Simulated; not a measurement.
All-electron atom: Ra VIII in [Xe] 4f14 5d10 6s1 6p2 (not the ground configuration).

Calculated with a radial shooting solver on a logarithmic mesh with Libxc functionals: scalar-relativistic Kohn-Sham, LDA (Slater exchange, Perdew-Wang correlation), spin-polarised, spherical densities, finite nucleus; open shells are filled with parallel spins first (spin-orbit coupling, left out, can overturn this in heavy ions); Fermi nuclear charge, rms radius 5.7211 fm.

Energy parts (hartree):
| part | energy |
|---|---|
| total | -24938.5248 |
| kinetic | 28792.1906 |
| electron-nucleus | -62457.0399 |
| Hartree | 9147.0690 |
| exchange-correlation | -420.7444 |

Orbitals (lengths in bohr, moments of r in powers of bohr; r(90%) holds 90 % of the orbital's charge):
| orbital | occ. | eigenvalue (hartree) | r(90%) |
|---|---|---|---|
| 1s up | 1 | -3826.572 | 0.0269 |
| 1s down | 1 | -3826.566 | 0.0269 |
| 2s up | 1 | -705.8903 | 0.0955 |
| 2s down | 1 | -705.8870 | 0.0955 |
| 2p up | 3 | -595.8563 | 0.0922 |
| 2p down | 3 | -595.8522 | 0.0922 |
| 3s up | 1 | -177.4020 | 0.232 |
| 3s down | 1 | -177.3982 | 0.232 |
| 3p up | 3 | -146.4743 | 0.241 |
| 3p down | 3 | -146.4703 | 0.241 |
| 3d up | 5 | -117.6559 | 0.226 |
| 3d down | 5 | -117.6521 | 0.226 |
| 4s up | 1 | -45.79300 | 0.492 |
| 4s down | 1 | -45.78720 | 0.492 |
| 4p up | 3 | -35.66395 | 0.533 |
| 4p down | 3 | -35.65765 | 0.533 |
| 4d up | 5 | -24.81476 | 0.570 |
| 4d down | 5 | -24.80789 | 0.570 |
| 4f up | 7 | -13.08058 | 0.605 |
| 4f down | 7 | -13.07342 | 0.605 |
| 5s up | 1 | -11.92166 | 1.03 |
| 5s down | 1 | -11.90666 | 1.03 |
| 5p up | 3 | -8.87137 | 1.17 |
| 5p down | 3 | -8.85259 | 1.17 |
| 5d up | 5 | -5.52005 | 1.43 |
| 5d down | 5 | -5.48617 | 1.42 |
| 6s up | 1 | -4.06089 | 2.16 |
| 6s down | 0 | -3.95312 | 2.16 |
| 6p up | 2 | -3.22308 | 2.49 |
| 6p down | 0 | -3.10675 | 2.51 |

The highest occupied level is 6p up at -87.705 eV. The configuration is held as typed, so some empty levels lie below it. The electron density at the nucleus is 4.826e+06 e/bohr^3 (large components only). The density falls to 0.001 e/bohr^3 at r = 3.10 bohr. Spin moment in Bohr magnetons: 3. Summed over all electrons, <r^2> = 32.14 bohr^2, which gives a Langevin (diamagnetic) susceptibility term of -25.5 x 10^-6 cm^3/mol.

The run behind this took 0.43 s of wall time on one thread (processor not recorded).
